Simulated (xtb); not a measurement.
C3H3 (SMILES C1=C[CH-]1), charge -1, singlet, geometry from GFN2-xTB, atoms displaced at random by about 0.06 Å a coordinate; GFN2-xTB (xtb).

Starting point, a job that works:

The xtb input:
```
$ xtb mol.xyz --gfn 2 --chrg -1 --uhf 0 --ohess --json

# file mol.xyz
6

C      0.11394632    -0.02155966     0.95209364
C      0.08188735    -0.62619712    -0.55512377
C     -0.04257015     0.70490634    -0.37451691
H     -1.03769315     0.03249201     1.50510619
H     -0.12390810    -1.51517611    -1.04382675
H     -0.16526488     1.50819874    -1.07227891
```

It converges to -7.90681 Eh.

Edit:
```diff
-$ xtb mol.xyz --gfn 2 --chrg -1 --uhf 0 --ohess --json
+$ xtb mol.xyz --gfn 2 --chrg -1 --uhf 0 --ohess --charge=0 --json
```

Problem. Predict the outcome of the edited job.

Solution. An option is misspelt. The program ignores the option; the run is otherwise unchanged.

Edit:
```diff
-$ xtb mol.xyz --gfn 2 --chrg -1 --uhf 0 --ohess --json
+$ xtb mol.xyz --gfn 3 --chrg -1 --uhf 0 --ohess --json
```

Problem. What does the program do after this edit?

Solution. --gfn 3 names no method. The program accepts it and gives the same energy as the correct input, -7.90681 Eh, so here the slip does no harm.

Edit:
```diff
-$ xtb mol.xyz --gfn 2 --chrg -1 --uhf 0 --ohess --json
+$ xtb mol.xyz --gfn 2 --chrg -1 --uhf 0 --ohess --iterations 3 --json
```

Problem. Predict the outcome of the edited job.

Solution. --iterations 3 is too few SCF cycles. The run doesn't converge: `-1- scf: Self consistent charge iterator did not converge`.
